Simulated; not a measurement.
Minus the highest occupied eigenvalue as an estimate of the ionisation energy, Cr20+ to Cr23+. The LB94 potential has the -1/r tail that LDA and GGA lack but no energy functional. Method: Dirac Kohn-Sham, LB94 model potential, spin-unpolarised, spherical densities, finite nucleus; Fermi nuclear charge, rms radius 3.6452 fm; computed with a radial shooting solver on a logarithmic mesh with Libxc functionals.

species  configuration   HOMO  -e(HOMO) (eV)  <r> (bohr)  IE, NIST (eV)       kind
Cr20+         [He] 2s2  2s1/2         1625.7       0.264         1634.1  semi-emp.
Cr21+         [He] 2s1  2s1/2         1712.1       0.261         1721.2     theory
Cr22+             [He]  1s1/2         7437.2      0.0630         7481.9     theory
Cr23+              1s1  1s1/2         7794.5      0.0621         7894.8     theory

Reference values: NIST Atomic Spectra Database (exp. = measured, semi-emp. = semi-empirical, theory = theoretical value adopted there). Spin polarisation and multiplet splitting are left out.

Beside tabulated values, note that spin-unpolarised runs miss the spin-polarisation part of the exchange energy of open shells.

Timing: 4 timed runs behind this took 0.02 to 0.03 s of wall time each, on one thread (processor not recorded).
